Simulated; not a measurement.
CH₇AlBN. The species carries charge 0 and has multiplicity 1. The bonds changed during the relaxation, so this is another structure than the one it started from.

```
atom   x (Å)   y (Å)   z (Å)
  N1   0.816  -0.112   1.773
  C2   0.729   0.050   0.428
  B3   0.196  -0.914  -0.549
 Al4  -1.137   0.592  -1.168
  H5   0.431  -0.940   2.191
  H6   0.929   0.680   2.380
  H7   1.155   0.999   0.102
  H8   0.343  -0.567  -1.739
  H9  -0.240  -2.003  -0.326
 H10  -2.604   0.157  -1.600
 H11  -0.618   2.060  -1.492
```

(1) Give the diagnostics of a CCSD(T)/def2-TZVPP run (frozen core). (An estimate is asked.)

Answers

(1) The calculation gave: T1 = 0.0129, largest single amplitude 0.020, largest double 0.042, (T) share of the correlation energy 4.0 %, 10 CCSD cycles. The RHF solution is stable towards an unrestricted one. T1 lies under the customary mark of 0.02 for closed shells.
